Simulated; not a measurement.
The numbers below are computed, except where a source is named.
Species: F5+. Configuration: [He] 2s2. Level of theory: scalar-relativistic Kohn-Sham, LB94 model potential, spin-polarised, spherical densities, finite nucleus; Fermi nuclear charge, rms radius 2.8976 fm (a radial shooting solver on a logarithmic mesh with Libxc functionals).

Normalised radial functions P(r) = r R(r), r in bohr:

```
   r/bohr * 1s, o 2s, + 2p (the largest magnitude, 2.15, reaches the edge; | marks zero, & curves that meet)
  0.01219                             + o    *
  0.01489                             +  o     *
  0.01819                             +  o      *
  0.02204                             +  o        *
  0.02691                             +   o         *
  0.03261                             +    o          *
  0.03983                             |+   o            *
  0.04865                             |+    o              *
  0.05895                             |+    o                *
    0.072                             | +    o                 *
  0.08724                             | +    o                  *
   0.1066                             |  +   o                   *
   0.1301                             |   + o                    *
   0.1577                             |    &                    *
   0.1926                             |  o   +               *
   0.2334                             o        +          *
    0.285                          o  |          +    *
   0.3482                      o      |          *+
   0.4218                   o         |      *      +
   0.5152                o            |   *         +
   0.6243              o              | *           +
   0.7625               o             |*           +
   0.9314                o            *          +
    1.128                   o         *       +
    1.378                       o     *    +
     1.67                          o  *  +
     2.04                            o*+
    2.491                             &
```

1s: eigenvalue -852.56 eV, 0 radial nodes, <r> = 0.174 bohr, 90 % of the charge inside 0.311 bohr. 2s: eigenvalue -154.17 eV, 1 radial node at r = 0.237 bohr, <r> = 0.807 bohr, 90 % of the charge inside 1.24 bohr. 2p (empty): eigenvalue -140.21 eV, 0 radial nodes, <r> = 0.713 bohr, 90 % of the charge inside 1.16 bohr.

The run behind this took 0.94 s of wall time on one thread (processor not recorded).
